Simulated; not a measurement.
`[F][Sn-]1[O]C=CC=[O+]1`. Charge 0, multiplicity 1. Sn: def2 effective core potential.

Z-matrix (Å, degrees):
```
Sn
O 1 2.162
O 1 2.162 2 84.3
F 1 1.949 2 89.5 3 -89.5
C 2 1.263 1 126.1 3 17.7
C 3 1.263 1 126.1 2 -17.7
C 5 1.390 2 127.8 1 -11.9
H 5 1.097 2 115.2 1 169.3
H 6 1.097 3 115.2 1 -169.3
H 7 1.081 5 117.7 2 -179.9
```

What are the harmonic wavenumbers in cm⁻¹ at PBE0-D4/def2-TZVP (finite differences of forces, unscaled)? (Estimate.)

Computed: 72, 131, 182, 234, 247, 302, 389, 418, 520, 572, 804, 928, 1011, 1027, 1052, 1163, 1372, 1417, 1502, 1558, 1690, 3063, 3064, 3233.

Is this a minimum?

Yes, all 24 modes are real.

Give the ideal-gas thermochemistry at 298.15 K and 1 bar (rigid rotor, harmonic oscillator; point group Cs, symmetry number 1).

Zero-point energy 155.2 kJ/mol; H(298) − E = 177.6 kJ/mol; entropy 370.9 J/(mol·K), of which translation 175.5, rotation 120.0, vibration 75.5; G(298) − E = 67.0 kJ/mol. Modes under 100 cm⁻¹ are hindered rotations or soft bends, so the harmonic entropy is rough.

And at 400, 500, 600, 800 and 1000 K?


| T (K) | H − E (kJ/mol) | S (J/mol/K) | G − E (kJ/mol) |
| --- | --- | --- | --- |
| 400 | 190.1 | 406.8 | 27.4 |
| 500 | 204.0 | 437.9 | -14.9 |
| 600 | 219.4 | 465.9 | -60.1 |
| 800 | 253.4 | 514.6 | -158.3 |
| 1000 | 290.4 | 555.9 | -265.5 |

Rotational constants (cm⁻¹)?

0.09467, 0.04429, 0.03937.

Wall-clock times of runs on this molecule (10 atoms): PBE0-D4/def2-TZVP relaxation, 52 s; PBE0-D4/def2-TZVP vibrational analysis, 3.6 min. They ran on 4 threads of Arm Neoverse V2. The hosts were shared with other jobs. The program was a development build.
